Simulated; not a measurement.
One geometry of AlCl2(NCS) (AlCSNCl2), several levels of theory.

```yaml
crystal:
  periodic: [false, false, false]
  atoms:
    - {symbol: Al, position_ang: [0.606484, 1.047880, -0.000819]}
    - {symbol: Cl, position_ang: [2.695553, 1.029619, 0.035830]}
    - {symbol: Cl, position_ang: [-0.449268, 2.850617, -0.038672]}
    - {symbol: N, position_ang: [-0.282104, -0.486595, 0.000304]}
    - {symbol: C, position_ang: [-0.889639, -1.536838, 0.001168]}
    - {symbol: S, position_ang: [-1.681027, -2.904682, 0.002190]}
basis:
  gaussian: {orbitals: 6-31G}
hamiltonian: {xc: {name: B3LYP}, dispersion: d4}
scf: {omitted_lower_state_checks: [starts]}
output: {orbitals: {seedname: orbitals}}
```

The file start.molden holds the orbitals of an earlier run on this structure, at another level or in another basis.

```sh
$ dft run in.yaml --threads 2 --pin off --events-out ev --progress --plain --max-ram 32768MiB --backend cpu
```

Shortened log:

```
Functional definition: B3LYP
817 factors; integrals over basis functions are off by at most 1.7e-4 eV
mean field evaluation 1: about -44999.7208 eV, gradient 5.3e1 eV
mean field evaluation 2: about -44981.5413 eV, gradient 9.8e1 eV
mean field evaluation 4: about -45005.8168 eV, gradient 4.4e0 eV
mean field evaluation 8: about -45005.8824 eV, gradient 1.1e-1 eV
mean field -45005.88239723 eV, -1653.9356720153 hartree, gradient 1.4e-5 eV, S^2 0.000000; 0 other end points of the search recorded, 0 dependent functions left out
reference -45005.88269681 eV, -1653.9356830249 hartree; 38, 38 occupied and 32, 32 virtual orbitals, 817 factors
Total energy: -45006.22974936 eV, -1653.9484369708 hartree
Checks for a lower state left out: starts
```

Run time 1.1 s (2 threads of AMD EPYC 7R13 on a shared host).

The first input with `gaussian: {orbitals: def2-TZVP, initial_orbitals: start.molden}`, `hamiltonian: {xc: r2scan, dispersion: d4}`, `output: {forces: true, orbitals: {seedname: orbitals}}` (abridged; 6 s):

```
Functional definition: r2SCAN
mean field -45007.70216954 eV, -1654.0025474143 hartree, gradient 1.3e-5 eV, S^2 0.000000
Total energy: -45007.75532163 eV, -1654.0045007178 hartree
Atom 0 force    -0.070631    -0.121682     0.000234 eV/Å
Atom 1 force    -0.383902     0.001599    -0.006759 eV/Å
Atom 2 force     0.192548    -0.332278     0.006898 eV/Å
Atom 3 force    -0.503070    -0.870461     0.000921 eV/Å
Atom 4 force     0.377111     0.652421    -0.000945 eV/Å
Atom 5 force     0.387944     0.670401    -0.000351 eV/Å
Dipole moment:     0.054441     0.094045    -0.000103 e Å
Checks for a lower state left out: starts
```

The first input with `gaussian: {orbitals: def2-TZVP, initial_orbitals: start.molden}`, `hamiltonian: {xc: {name: BLYP}, dispersion: d4}` (abridged; 2.3 s):

```
Functional definition: BLYP
mean field -45011.57427345 eV, -1654.1448446085 hartree, gradient 4.3e-5 eV, S^2 0.000000
Total energy: -45012.02494363 eV, -1654.1614064320 hartree
Checks for a lower state left out: starts
```

The first input with `gaussian: {orbitals: def2-TZVP, initial_orbitals: start.molden}`, `correlation: {method: mp2}` and without the key `hamiltonian` (abridged; 4.2 s):

```
Functional definition: HF
mean field -44927.39365820 eV, -1651.0512640576 hartree, gradient 1.3e-6 eV, S^2 0.000000
22 core orbitals not correlated: weight in the atoms' cores, before any rotation towards them, 1.000 or more for the frozen orbitals, at most 0.000 for the correlated occupied ones
second order -25.46936516 eV of doubles, -0.00000000 eV of singles
Total energy: -44952.86302336 eV, -1651.9872459634 hartree
Checks for a lower state left out: starts
```

As the first input, with `gaussian: {orbitals: def2-SVP, initial_orbitals: start.molden}`, `hamiltonian: {xc: pbe, dispersion: d4}` (abridged; 1.1 s):

```
Functional definition: PBE
mean field -44972.91680911 eV, -1652.7242089970 hartree, gradient 1.3e-5 eV, S^2 0.000000
Total energy: -44973.12990992 eV, -1652.7320403072 hartree
Checks for a lower state left out: starts
```

As the first input, with `gaussian: {orbitals: def2-TZVP, initial_orbitals: start.molden}`, `hamiltonian: {xc: lda}` (abridged; 1.5 s):

```
Functional definition: SPW92
mean field -44844.27658291 eV, -1647.9967678794 hartree, gradient 2.7e-5 eV, S^2 0.000000
Total energy: -44844.27662284 eV, -1647.9967693468 hartree
Checks for a lower state left out: starts
```

First input, but with `hamiltonian: {xc: hf}` (abridged; 0.55 s):

```
Functional definition: HF
mean field -44919.07493615 eV, -1650.7455566611 hartree, gradient 1.0e-5 eV, S^2 0.000000
Total energy: -44919.07493615 eV, -1650.7455566611 hartree
Checks for a lower state left out: starts
```

Geometry: PBE-D4/def2-SVP.

B3LYP takes the VWN-RPA correlation. Correlated methods freeze 22 core orbitals.
